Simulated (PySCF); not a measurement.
## Correlation energy of Re (rhenium, neutral)

[Xe] 4f14 5d7, high-spin 4F determinant (an excited configuration). Computed with PySCF 2.14 in x2c-TZVPPall (11s7p7d3f1g, 97 functions), with scalar relativity by spin-free X2C-1e. Frozen: [Xe] 4f14; 7 electrons correlated.

| level | correlation energy (mhartree) |
| --- | --- |
| CCSD | -164.77 |
| (T) | -26.56 |
| CCSD(T) | -191.33 |

Diagnostics: T1 = 0.010, D1 = 0.0185, largest double amplitude 0.185.

Spin-orbit coupling, absent here, splits the open shell strongly. A double-excitation amplitude exceeds 0.15, a sign of near-degeneracy.

Cost of the coupled-cluster step: about 8 core-seconds, for 7 correlated electrons.
